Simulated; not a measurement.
**Nudged elastic band run: BH₇O₂Si**

The input (input.yaml):

```yaml
crystal:
  periodic: [false, false, false]
  atoms:
    - { symbol: B, position_ang: [0.049758, -1.132669, -0.561779] }
    - { symbol: H, position_ang: [-0.682691, -2.081687, -0.668278] }
    - { symbol: O, position_ang: [1.37825, -1.214016, -0.845454] }
    - { symbol: H, position_ang: [1.626876, -2.102964, -1.129823] }
    - { symbol: O, position_ang: [-0.420063, 0.080343, -0.149162] }
    - { symbol: H, position_ang: [-1.368154, 0.056984, 0.033929] }
    - { symbol: Si, position_ang: [-0.050202, 3.066252, 1.407649] }
    - { symbol: H, position_ang: [-0.065813, 4.370349, 2.126578] }
    - { symbol: H, position_ang: [0.560014, 3.259256, 0.069954] }
    - { symbol: H, position_ang: [-1.456182, 2.600885, 1.264931] }
    - { symbol: H, position_ang: [0.728408, 2.086969, 2.204853] }
basis:
  gaussian: { orbitals: "6-31G*" }
hamiltonian:
  xc: b3lyp
neb:
  order_check: false
  images: 5
  f_tol: 0.05
  max_iterations: 57
  final_atoms:
    - { symbol: B, position_ang: [0.40364853, 0.74600816, -0.34097062] }
    - { symbol: H, position_ang: [-1.3794834, -1.14418051, 2.35601319] }
    - { symbol: O, position_ang: [1.50127457, 0.4182857, -1.09029167] }
    - { symbol: H, position_ang: [1.57347042, -0.52189506, -1.32527133] }
    - { symbol: O, position_ang: [-0.55155259, -0.1540057, 0.05593525] }
    - { symbol: H, position_ang: [-0.39355052, -1.06970424, -0.22908272] }
    - { symbol: Si, position_ang: [0.20245979, 2.68947698, 0.23122008] }
    - { symbol: H, position_ang: [1.13103164, 2.99351705, 1.35923607] }
    - { symbol: H, position_ang: [0.5415243, 3.62088603, -0.88193384] }
    - { symbol: H, position_ang: [-1.17983673, 2.9999043, 0.69061973] }
    - { symbol: H, position_ang: [-1.548785, -1.58859073, 2.92792386] }
  initial_path:
    images:
      - { positions_ang: [[0.049758, -1.132669, -0.561779], [-0.682691, -2.081687, -0.668278], [1.37825, -1.214016, -0.845454], [1.626876, -2.102964, -1.129823], [-0.420063, 0.080343, -0.149162], [-1.368154, 0.056984, 0.033929], [-0.050202, 3.066252, 1.407649], [-0.065813, 4.370349, 2.126578], [0.560014, 3.259256, 0.069954], [-1.456182, 2.600885, 1.264931], [0.728408, 2.086969, 2.204853]] }
      - { positions_ang: [[0.03774068, -0.75854973, -0.36620502], [-0.44556997, -1.37573949, 0.075871], [1.32804411, -0.81152027, -0.79441229], [1.59980602, -1.72074848, -1.02712415], [-0.68468299, 0.03468273, -0.32180022], [-1.48004739, -0.26432429, -0.12006036], [-0.00781122, 2.75901621, 1.16147699], [0.17789029, 3.65946538, 2.08507687], [0.6686751, 3.1433523, -0.04461269], [-1.39714783, 2.62886422, 1.07579523], [0.5033042, 1.69520342, 2.02939264]] }
      - { positions_ang: [[0.02572335, -0.38443046, -0.17063104], [-0.20844893, -0.66979197, 0.82002], [1.27783822, -0.40902453, -0.74337058], [1.57273604, -1.33853296, -0.92442531], [-0.94930298, -0.01097754, -0.49443843], [-1.59194077, -0.58563258, -0.27404972], [0.03457956, 2.45178041, 0.91530497], [0.42159358, 2.94858175, 2.04357574], [0.77733619, 3.02744859, -0.15917937], [-1.33811366, 2.65684344, 0.88665947], [0.2782004, 1.30343784, 1.85393229]] }
      - { positions_ang: [[0.01370603, -0.01031119, 0.02494294], [0.0286721, 0.03615554, 1.56416899], [1.22763233, -0.0065288, -0.69232887], [1.54566606, -0.95631744, -0.82172646], [-1.21392297, -0.05663781, -0.66707665], [-1.70383416, -0.90694087, -0.42803908], [0.07697034, 2.14454462, 0.66913296], [0.66529688, 2.23769813, 2.00207461], [0.88599729, 2.91154489, -0.27374606], [-1.2790795, 2.68482267, 0.6975237], [0.0530966, 0.91167227, 1.67847193]] }
      - { positions_ang: [[0.14368686, 0.24179526, -0.09702825], [-0.44071307, -0.35728981, 1.82811706], [1.31884641, 0.13507604, -0.82498314], [1.55493418, -0.81150998, -0.98957475], [-0.99313284, -0.08909377, -0.42607268], [-1.26707295, -0.96119532, -0.36172029], [0.11880015, 2.32618874, 0.523162], [0.8205418, 2.48963777, 1.78779509], [0.77117296, 3.14799193, -0.47647532], [-1.24599857, 2.78984988, 0.69522238], [-0.48086393, 0.07825127, 2.09495591]] }
      - { positions_ang: [[0.27366769, 0.49390171, -0.21899943], [-0.91009824, -0.75073516, 2.09206512], [1.41006049, 0.27668087, -0.95763741], [1.5642023, -0.66670252, -1.15742304], [-0.77234271, -0.12154973, -0.18506872], [-0.83031173, -1.01544978, -0.29540151], [0.16062997, 2.50783286, 0.37719104], [0.97578672, 2.74157741, 1.57351558], [0.65634863, 3.38443898, -0.67920458], [-1.21291765, 2.89487709, 0.69292106], [-1.01482447, -0.75516973, 2.51143988]] }
      - { positions_ang: [[0.40364853, 0.74600816, -0.34097062], [-1.3794834, -1.14418051, 2.35601319], [1.50127457, 0.4182857, -1.09029167], [1.57347042, -0.52189506, -1.32527133], [-0.55155259, -0.1540057, 0.05593525], [-0.39355052, -1.06970424, -0.22908272], [0.20245979, 2.68947698, 0.23122008], [1.13103164, 2.99351705, 1.35923607], [0.5415243, 3.62088603, -0.88193384], [-1.17983673, 2.9999043, 0.69061973], [-1.548785, -1.58859073, 2.92792386]] }
```

Launched with:

```bash
$ dft run input.yaml --threads 1 --pin off --max-ram 2048MiB --backend cpu --events-out ev --progress --plain --runs-dir out
```

Output, in part (warnings, iteration lines):

```
NEB end point (image 0): max|allowed force component| = 1.163e-2 eV/Å (the criterion of neb.relax_end_points is 1.000e-2)
NEB end point (image 6): max|allowed force component| = 1.164e-2 eV/Å (the criterion of neb.relax_end_points is 1.000e-2)
NEB iter   1: max|band force component| = 3.834e1 eV/Å  barrier→ = 7.7110 eV  barrier← = 7.0729 eV  Δτ_max = 0.2000 Å  (169 SCF iters)
NEB iter   2: max|band force component| = 5.583e0 eV/Å  barrier→ = 4.4821 eV  barrier← = 3.8440 eV  Δτ_max = 0.2000 Å  (160 SCF iters)
NEB iter   3: max|band force component| = 2.797e0 eV/Å  barrier→ = 3.3920 eV  barrier← = 2.7540 eV  Δτ_max = 0.1989 Å  (140 SCF iters)
NEB iter   4: max|band force component| = 1.655e0 eV/Å  barrier→ = 3.1295 eV  barrier← = 2.4915 eV  Δτ_max = 0.1950 Å  (142 SCF iters)
NEB iter   5: max|band force component| = 1.562e0 eV/Å  barrier→ = 2.9931 eV  barrier← = 2.3551 eV  Δτ_max = 0.1393 Å  (141 SCF iters)
NEB iter   6: max|band force component| = 1.148e0 eV/Å  barrier→ = 2.8308 eV  barrier← = 2.1928 eV  Δτ_max = 0.1907 Å  (135 SCF iters)
NEB iter   7: max|band force component| = 1.256e0 eV/Å  barrier→ = 2.4651 eV  barrier← = 1.8271 eV  Δτ_max = 0.0967 Å  (138 SCF iters)
NEB iter   8: max|band force component| = 9.832e-1 eV/Å  barrier→ = 2.2514 eV  barrier← = 1.6133 eV  Δτ_max = 0.1917 Å  (137 SCF iters)
NEB iter   9: max|band force component| = 9.323e-1 eV/Å  barrier→ = 1.7423 eV  barrier← = 1.1043 eV  Δτ_max = 0.0992 Å  (136 SCF iters)
NEB iter  10: max|band force component| = 1.592e0 eV/Å  barrier→ = 1.4113 eV  barrier← = 0.7733 eV  Δτ_max = 0.0481 Å  (125 SCF iters)
NEB iter  11: max|band force component| = 1.120e0 eV/Å  barrier→ = 1.2736 eV  barrier← = 0.6355 eV  Δτ_max = 0.0478 Å  (125 SCF iters)
NEB iter  12: max|band force component| = 8.950e-1 eV/Å  barrier→ = 1.2033 eV  barrier← = 0.5653 eV  CI = image 3  Δτ_max = 0.0954 Å  (136 SCF iters)
NEB iter  13: max|band force component| = 1.100e0 eV/Å  barrier→ = 1.0596 eV  barrier← = 0.4216 eV  CI = image 3  Δτ_max = 0.0940 Å  (132 SCF iters)
NEB iter  14: max|band force component| = 1.028e0 eV/Å  barrier→ = 1.0362 eV  barrier← = 0.3982 eV  CI = image 4  Δτ_max = 0.1906 Å  (132 SCF iters)
NEB iter  15: max|band force component| = 1.010e0 eV/Å  barrier→ = 1.2643 eV  barrier← = 0.6263 eV  CI = image 4  Δτ_max = 0.1960 Å  (136 SCF iters)
NEB iter  16: max|band force component| = 1.754e0 eV/Å  barrier→ = 1.6195 eV  barrier← = 0.9815 eV  CI = image 4  Δτ_max = 0.1884 Å  (136 SCF iters)
NEB iter  17: max|band force component| = 1.881e0 eV/Å  barrier→ = 1.7163 eV  barrier← = 1.0783 eV  CI = image 4  Δτ_max = 0.1948 Å  (126 SCF iters)
NEB iter  18: max|band force component| = 1.958e0 eV/Å  barrier→ = 1.7255 eV  barrier← = 1.0875 eV  CI = image 4  Δτ_max = 0.1990 Å  (128 SCF iters)
NEB iter  19: max|band force component| = 1.445e0 eV/Å  barrier→ = 1.3944 eV  barrier← = 0.7564 eV  CI = image 4  Δτ_max = 0.1956 Å  (132 SCF iters)
NEB iter  20: max|band force component| = 1.473e0 eV/Å  barrier→ = 1.3328 eV  barrier← = 0.6948 eV  CI = image 4  Δτ_max = 0.1997 Å  (136 SCF iters)
NEB iter  21: max|band force component| = 1.289e0 eV/Å  barrier→ = 1.3534 eV  barrier← = 0.7154 eV  CI = image 3  Δτ_max = 0.1998 Å  (133 SCF iters)
NEB iter  22: max|band force component| = 1.260e0 eV/Å  barrier→ = 1.1835 eV  barrier← = 0.5455 eV  CI = image 3  Δτ_max = 0.2000 Å  (136 SCF iters)
NEB iter  23: max|band force component| = 1.167e0 eV/Å  barrier→ = 1.0302 eV  barrier← = 0.3922 eV  CI = image 3  Δτ_max = 0.1996 Å  (125 SCF iters)
NEB iter  24: max|band force component| = 2.053e0 eV/Å  barrier→ = 1.4826 eV  barrier← = 0.8446 eV  CI = image 3  Δτ_max = 0.0993 Å  (122 SCF iters)
NEB iter  25: max|band force component| = 1.518e0 eV/Å  barrier→ = 1.0373 eV  barrier← = 0.3993 eV  CI = image 3  Δτ_max = 0.2000 Å  (129 SCF iters)
NEB iter  26: max|band force component| = 1.011e0 eV/Å  barrier→ = 0.9005 eV  barrier← = 0.2625 eV  CI = image 4  Δτ_max = 0.1989 Å  (128 SCF iters)
NEB iter  27: max|band force component| = 1.658e0 eV/Å  barrier→ = 0.8448 eV  barrier← = 0.2068 eV  CI = image 3  Δτ_max = 0.1993 Å  (131 SCF iters)
NEB iter  28: max|band force component| = 1.523e0 eV/Å  barrier→ = 1.2124 eV  barrier← = 0.5744 eV  CI = image 4  Δτ_max = 0.1962 Å  (131 SCF iters)
NEB iter  29: max|band force component| = 1.606e0 eV/Å  barrier→ = 1.1263 eV  barrier← = 0.4883 eV  CI = image 3  Δτ_max = 0.1998 Å  (129 SCF iters)
NEB iter  30: max|band force component| = 1.601e0 eV/Å  barrier→ = 0.8036 eV  barrier← = 0.1655 eV  CI = image 4  Δτ_max = 0.2000 Å  (132 SCF iters)
NEB iter  31: max|band force component| = 1.679e0 eV/Å  barrier→ = 1.4538 eV  barrier← = 0.8158 eV  CI = image 3  Δτ_max = 0.2000 Å  (135 SCF iters)
NEB iter  32: max|band force component| = 1.118e0 eV/Å  barrier→ = 0.8172 eV  barrier← = 0.1791 eV  CI = image 4  Δτ_max = 0.2000 Å  (133 SCF iters)
NEB iter  33: max|band force component| = 1.319e0 eV/Å  barrier→ = 1.0282 eV  barrier← = 0.3901 eV  CI = image 3  Δτ_max = 0.2000 Å  (123 SCF iters)
NEB iter  34: max|band force component| = 1.493e0 eV/Å  barrier→ = 0.7840 eV  barrier← = 0.1460 eV  CI = image 4  Δτ_max = 0.1993 Å  (134 SCF iters)
NEB iter  35: max|band force component| = 1.872e0 eV/Å  barrier→ = 1.3743 eV  barrier← = 0.7363 eV  CI = image 3  Δτ_max = 0.2000 Å  (134 SCF iters)
NEB iter  36: max|band force component| = 1.827e0 eV/Å  barrier→ = 0.7423 eV  barrier← = 0.1043 eV  CI = image 4  Δτ_max = 0.1995 Å  (133 SCF iters)
NEB iter  37: max|band force component| = 1.862e0 eV/Å  barrier→ = 1.6255 eV  barrier← = 0.9875 eV  CI = image 3  Δτ_max = 0.2000 Å  (136 SCF iters)
NEB iter  38: max|band force component| = 1.457e0 eV/Å  barrier→ = 0.8817 eV  barrier← = 0.2437 eV  CI = image 3  Δτ_max = 0.2000 Å  (135 SCF iters)
NEB iter  39: max|band force component| = 1.940e0 eV/Å  barrier→ = 0.7705 eV  barrier← = 0.1325 eV  CI = image 4  Δτ_max = 0.1996 Å  (126 SCF iters)
NEB iter  40: max|band force component| = 1.717e0 eV/Å  barrier→ = 1.3466 eV  barrier← = 0.7085 eV  CI = image 3  Δτ_max = 0.2000 Å  (131 SCF iters)
NEB iter  41: max|band force component| = 1.875e0 eV/Å  barrier→ = 1.1874 eV  barrier← = 0.5493 eV  CI = image 4  Δτ_max = 0.0999 Å  (138 SCF iters)
NEB iter  42: max|band force component| = 2.070e0 eV/Å  barrier→ = 1.0962 eV  barrier← = 0.4582 eV  CI = image 4  Δτ_max = 0.2000 Å  (126 SCF iters)
NEB iter  43: max|band force component| = 2.030e0 eV/Å  barrier→ = 1.4629 eV  barrier← = 0.8248 eV  CI = image 3  Δτ_max = 0.2000 Å  (130 SCF iters)
NEB iter  44: max|band force component| = 1.552e0 eV/Å  barrier→ = 0.7514 eV  barrier← = 0.1134 eV  CI = image 4  Δτ_max = 0.2000 Å  (129 SCF iters)
NEB iter  45: max|band force component| = 1.707e0 eV/Å  barrier→ = 1.1575 eV  barrier← = 0.5195 eV  CI = image 3  Δτ_max = 0.2000 Å  (126 SCF iters)
NEB iter  46: max|band force component| = 2.701e0 eV/Å  barrier→ = 1.3152 eV  barrier← = 0.6772 eV  CI = image 4  Δτ_max = 0.1000 Å  (135 SCF iters)
NEB iter  47: max|band force component| = 2.588e0 eV/Å  barrier→ = 1.1288 eV  barrier← = 0.4908 eV  CI = image 4  Δτ_max = 0.1977 Å  (132 SCF iters)
NEB iter  48: max|band force component| = 2.527e0 eV/Å  barrier→ = 1.5682 eV  barrier← = 0.9302 eV  CI = image 3  Δτ_max = 0.2000 Å  (133 SCF iters)
NEB iter  49: max|band force component| = 1.421e0 eV/Å  barrier→ = 1.0065 eV  barrier← = 0.3685 eV  CI = image 3  Δτ_max = 0.1999 Å  (133 SCF iters)
NEB iter  50: max|band force component| = 2.194e0 eV/Å  barrier→ = 0.7667 eV  barrier← = 0.1286 eV  CI = image 4  Δτ_max = 0.2000 Å  (137 SCF iters)
NEB iter  51: max|band force component| = 2.130e0 eV/Å  barrier→ = 1.3614 eV  barrier← = 0.7233 eV  CI = image 3  Δτ_max = 0.2000 Å  (137 SCF iters)
NEB iter  52: max|band force component| = 2.435e0 eV/Å  barrier→ = 0.7890 eV  barrier← = 0.1510 eV  CI = image 4  Δτ_max = 0.2000 Å  (138 SCF iters)
NEB iter  53: max|band force component| = 2.359e0 eV/Å  barrier→ = 1.5846 eV  barrier← = 0.9466 eV  CI = image 3  Δτ_max = 0.2000 Å  (135 SCF iters)
NEB iter  54: max|band force component| = 2.508e0 eV/Å  barrier→ = 0.7794 eV  barrier← = 0.1414 eV  CI = image 4  Δτ_max = 0.2000 Å  (139 SCF iters)
NEB iter  55: max|band force component| = 2.296e0 eV/Å  barrier→ = 1.8415 eV  barrier← = 1.2035 eV  CI = image 3  Δτ_max = 0.2000 Å  (135 SCF iters)
NEB iter  56: max|band force component| = 2.920e0 eV/Å  barrier→ = 0.7377 eV  barrier← = 0.0997 eV  CI = image 4  Δτ_max = 0.2000 Å  (138 SCF iters)
NEB iter  57: max|band force component| = 2.218e0 eV/Å  barrier→ = 1.8886 eV  barrier← = 1.2506 eV  CI = image 3  Δτ_max = 0.2000 Å  (135 SCF iters)
Error: NEB band did not converge after 57 iterations: max|band force component| = 2.22e0 eV/Å (threshold 5.0e-2); raise `neb.max_iterations` in a new run, which can start from the last band evaluated (`neb.initial_path`, with `crystal.atoms` and `neb.final_atoms` set to its first and last images), …
```

The run ended unconverged. The band didn't meet its force threshold, so its energies are provisional: the largest band force was still 2.22 eV/Å, and over the last iterations the top moved between 0.74 and 1.89 eV. Neighbouring images lie up to 2.8 Å apart, so the band is torn or far too coarse. The orbitals stay closed-shell, which can raise the energy where a bond breaks towards radicals; this wasn't checked here.

Final band (atoms are numbered from 1 in the order of the input):

| image | path coordinate (Å) | energy (kcal/mol) | B1–H2 (Å) | Si7–H11 (Å) | B1–Si7 (Å) |
| --- | --- | --- | --- | --- | --- |
| 0 | 0.00 | 0.0 | 1.20 | 1.48 | 4.64 |
| 1 | 1.83 | 0.3 | 1.20 | 1.49 | 4.09 |
| 2 | 3.67 | 3.8 | 1.20 | 1.49 | 3.24 |
| 3 | 5.50 | 43.6 | 1.29 | 1.64 | 2.55 |
| 4 | 8.30 | 14.8 | 3.33 | 3.16 | 2.04 |
| 5 | 11.14 | 15.3 | 3.15 | 4.32 | 2.04 |
| 6 | 13.98 | 14.7 | 3.75 | 5.35 | 2.04 |

Run time: 15 min on 1 thread of Arm Neoverse V2 (shared host), peak memory 0.16 GiB.
